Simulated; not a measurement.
Born–Oppenheimer molecular dynamics of F2GeH4 (7 atoms, charge 0, multiplicity 1). It starts at the highest image of a converged band. Of that band: Neighbouring images differ by up to 1.8 eV, so the band resolves the path poorly. A vibrational analysis at the climbing image gives one clearly imaginary mode, 1611i cm⁻¹: a first-order saddle point.

The calculation used RHF/def2-SVP.

```json
{
 "ensemble": "NVE (velocity Verlet)",
 "time step": "0.5 fs",
 "steps asked": "200",
 "starting velocities drawn for": "100 K",
 "seed": "10615"
}
```

Frames 5 fs apart, positions in Å, forces in eV/Å.

Velocities at 10 fs (Å/ps):

```
Ge -1.29 1.02 0.57
H 9.01 -26.65 28.65
H -0.33 -10.36 6.37
F 0.39 0.24 -0.36
H -0.48 -3.37 16.99
F 0.99 0.57 -6.01
H 58.79 -48.48 26.84
```

```xyz
7
Properties=species:S:1:pos:R:3:forces:R:3 time_fs=10 energy_less_start_eV=-0.433 T=769
Ge -0.217 0.034 -0.080 -3.33 2.56 0.82
H 0.001 -0.846 1.657 1.54 -1.59 0.42
H 1.168 0.573 0.095 0.27 -0.16 0.16
F -1.025 1.226 -1.058 0.68 -0.37 -0.34
H -0.667 -1.253 -0.693 0.22 -0.43 0.08
F -1.476 0.578 1.322 0.63 0.31 -2.05
H -0.620 -0.439 1.785 -0.02 -0.33 0.89
7
Properties=species:S:1:pos:R:3:forces:R:3 time_fs=15 energy_less_start_eV=-1.412 T=2284
Ge -0.230 0.044 -0.075 -3.61 2.27 1.50
H 0.242 -1.165 1.839 -1.22 0.79 0.75
H 1.194 0.502 0.148 -0.10 -0.15 0.10
F -1.018 1.225 -1.063 0.79 -0.37 -0.64
H -0.642 -1.317 -0.598 0.26 0.02 0.12
F -1.462 0.579 1.278 2.23 -1.10 -1.80
H -0.380 -0.684 2.024 1.63 -1.46 -0.04
7
Properties=species:S:1:pos:R:3:forces:R:3 time_fs=20 energy_less_start_eV=-2.126 T=3386
Ge -0.254 0.061 -0.066 -2.33 1.02 1.59
H 0.490 -1.529 2.118 0.58 -0.54 -0.16
H 1.203 0.401 0.227 -0.30 0.10 0.00
F -1.002 1.219 -1.075 0.67 -0.13 -1.08
H -0.560 -1.381 -0.477 0.05 0.35 -0.03
F -1.423 0.569 1.212 1.88 -1.22 -0.68
H -0.023 -1.066 2.342 -0.54 0.41 0.37
7
Properties=species:S:1:pos:R:3:forces:R:3 time_fs=25 energy_less_start_eV=-2.240 T=3563
Ge -0.286 0.081 -0.051 0.45 -0.43 -0.16
H 0.773 -1.925 2.417 0.90 -0.91 -0.54
H 1.158 0.326 0.308 0.17 0.48 -0.03
F -0.977 1.212 -1.102 0.42 0.22 -1.50
H -0.471 -1.380 -0.369 -0.34 -0.14 -0.42
F -1.362 0.544 1.140 -0.70 -0.12 2.07
H 0.313 -1.456 2.698 -0.90 0.90 0.58
7
Properties=species:S:1:pos:R:3:forces:R:3 time_fs=30 energy_less_start_eV=-1.840 T=2949
Ge -0.315 0.100 -0.038 4.67 -2.38 -3.95
H 1.083 -2.351 2.696 -1.08 1.25 0.92
H 1.133 0.354 0.377 -0.10 0.38 -0.24
F -0.947 1.207 -1.147 0.27 0.28 -1.42
H -0.452 -1.390 -0.352 -0.31 0.22 -0.41
F -1.312 0.518 1.095 -4.52 1.49 6.01
H 0.622 -1.820 3.087 1.08 -1.25 -0.91
7
Properties=species:S:1:pos:R:3:forces:R:3 time_fs=35 energy_less_start_eV=-2.087 T=3326
Ge -0.331 0.111 -0.037 4.34 -1.65 -4.36
H 1.346 -2.726 3.008 -0.10 0.14 0.12
H 1.093 0.469 0.394 -0.10 0.04 -0.25
F -0.912 1.205 -1.210 0.23 -0.03 -0.72
H -0.505 -1.355 -0.429 -0.11 0.24 -0.18
F -1.314 0.509 1.121 -4.36 1.40 5.52
H 0.976 -2.235 3.442 0.10 -0.13 -0.12
7
Properties=species:S:1:pos:R:3:forces:R:3 time_fs=40 energy_less_start_eV=-2.500 T=3968
Ge -0.333 0.118 -0.050 0.23 0.83 -1.17
H 1.614 -3.098 3.331 0.89 -1.38 -1.41
H 1.037 0.595 0.357 0.27 -0.20 0.01
F -0.875 1.203 -1.281 0.20 -0.34 0.11
H -0.587 -1.277 -0.548 0.04 -0.26 0.07
F -1.368 0.517 1.213 -0.74 -0.03 0.99
H 1.325 -2.652 3.786 -0.89 1.38 1.40
7
Properties=species:S:1:pos:R:3:forces:R:3 time_fs=45 energy_less_start_eV=-2.321 T=3691
Ge -0.334 0.127 -0.066 -1.94 1.74 0.70
H 1.907 -3.513 3.607 -0.51 0.96 1.13
H 1.030 0.671 0.319 0.00 -0.45 0.12
F -0.836 1.197 -1.352 0.15 -0.49 0.72
H -0.658 -1.241 -0.647 0.21 -0.01 0.48
F -1.433 0.525 1.320 1.58 -0.78 -2.02
H 1.649 -3.026 4.177 0.51 -0.96 -1.13
7
Properties=species:S:1:pos:R:3:forces:R:3 time_fs=50 energy_less_start_eV=-2.012 T=3212
Ge -0.341 0.141 -0.081 -2.61 1.85 1.58
H 2.175 -3.889 3.923 -0.23 0.59 0.79
H 1.029 0.647 0.310 0.00 -0.31 0.20
F -0.795 1.185 -1.413 0.09 -0.50 1.05
H -0.685 -1.219 -0.641 0.12 -0.18 0.43
F -1.480 0.523 1.402 2.40 -0.86 -3.26
H 1.997 -3.438 4.527 0.23 -0.59 -0.79
7
Properties=species:S:1:pos:R:3:forces:R:3 time_fs=55 energy_less_start_eV=-1.846 T=2958
Ge -0.356 0.162 -0.091 -2.50 1.19 2.26
H 2.443 -4.248 4.272 0.35 -1.35 -2.03
H 1.031 0.554 0.346 0.05 0.03 0.13
F -0.752 1.166 -1.462 0.01 -0.43 1.14
H -0.684 -1.236 -0.537 -0.06 -0.17 0.13
F -1.497 0.511 1.444 2.49 -0.61 -3.65
H 2.345 -3.868 4.844 -0.35 1.35 2.03
7
Properties=species:S:1:pos:R:3:forces:R:3 time_fs=60 energy_less_start_eV=-1.955 T=3123
Ge -0.379 0.186 -0.093 -1.68 -0.22 2.83
H 2.721 -4.648 4.558 -0.05 0.49 0.84
H 1.034 0.466 0.406 -0.26 0.26 -0.16
F -0.710 1.142 -1.496 -0.13 -0.24 0.98
H -0.693 -1.280 -0.402 -0.06 0.40 -0.15
F -1.483 0.492 1.440 2.14 -0.20 -3.50
H 2.683 -4.255 5.224 0.05 -0.49 -0.84
7
Properties=species:S:1:pos:R:3:forces:R:3 time_fs=65 energy_less_start_eV=-2.123 T=3384
Ge -0.408 0.210 -0.086 -0.76 -0.88 2.56
H 2.991 -5.028 4.872 0.08 0.73 1.41
H 0.992 0.440 0.435 0.09 0.44 -0.17
F -0.669 1.115 -1.518 -0.35 0.10 0.61
H -0.719 -1.252 -0.305 -0.15 -0.03 -0.52
F -1.442 0.470 1.393 1.17 0.36 -2.47
H 3.030 -4.664 5.576 -0.08 -0.73 -1.41
```

Of the whole run (100 fs, mean temperature of the second half 3136 K): The conserved energy stayed within 0.38 meV per atom of its start (net change -0.25 meV per atom), so the integration is sound. The kinetic energy rose, since the run started high on the potential surface and went downhill. It ends in pieces (F2GeH2 + H2), so much of that is their flight and rotation, not heat. A run of 0.1 ps of so small a system gives no equilibrium averages. The orbitals stay closed-shell, which can raise the energy where a bond breaks towards radicals; this wasn't checked here.

Run time: 110 s on 1 thread of AMD EPYC 9R45 96-Core Processor (Zen 5), with other jobs on the host, peak memory 0.18 GiB.
